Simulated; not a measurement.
All-electron atom: Au2.75+ in [Xe] 4f14 5d(up 4.25, down 4) (fractional occupations, a model configuration).

Method: scalar-relativistic Kohn-Sham, PBEsol, spin-polarised, spherical densities, finite nucleus; Fermi nuclear charge, rms radius 5.4371 fm; computed with a radial shooting solver on a logarithmic mesh with Libxc functionals.

Energy parts (Ry):
part                       energy
total                 -38000.7042
kinetic                42490.3281
electron-nucleus      -94364.6738
Hartree                14585.5253
exchange-correlation    -711.8838

Orbitals (lengths in bohr, moments of r in powers of bohr; r(90%) holds 90 % of the orbital's charge):
orbital  occ.  eigenvalue (Ry)  r(90%)
1s up       1        -5934.711  0.0308
1s down     1        -5934.711  0.0308
2s up       1        -1049.210   0.111
2s down     1        -1049.209   0.111
2p up       3        -907.8143   0.105
2p down     3        -907.8131   0.105
3s up       1        -249.4716   0.270
3s down     1        -249.4710   0.270
3p up       3        -208.4374   0.277
3p down     3        -208.4367   0.277
3d up       5        -164.4932   0.260
3d down     5        -164.4921   0.260
4s up       1        -56.00399   0.584
4s down     1        -56.00257   0.584
4p up       3        -42.54094   0.629
4p down     3        -42.53959   0.629
4d up       5        -26.35254   0.684
4d down     5        -26.35095   0.684
4f up       7         -8.37627   0.801
4f down     7         -8.37403   0.800
5s up       1        -10.35707    1.32
5s down     1        -10.34761    1.32
5p up       3         -6.76724    1.54
5p down     3         -6.75573    1.54
5d up    4.25         -2.74263    2.19
5d down     4         -2.72982    2.20

The highest occupied level is 5d down at -37.141 eV. The density falls to 0.001 e/bohr^3 at r = 3.33 bohr. The spin density at the nucleus is -1.410 e/bohr^3 (1s -0.023, 2s -0.169, 3s -0.002, 4s 0.169, 5s -1.386). Summed over all electrons, <r^2> = 38.61 bohr^2, which gives a Langevin (diamagnetic) susceptibility term of -30.6 x 10^-6 cm^3/mol.

Cost: the run behind this needed 0.26 s of wall time on one thread (processor not recorded).
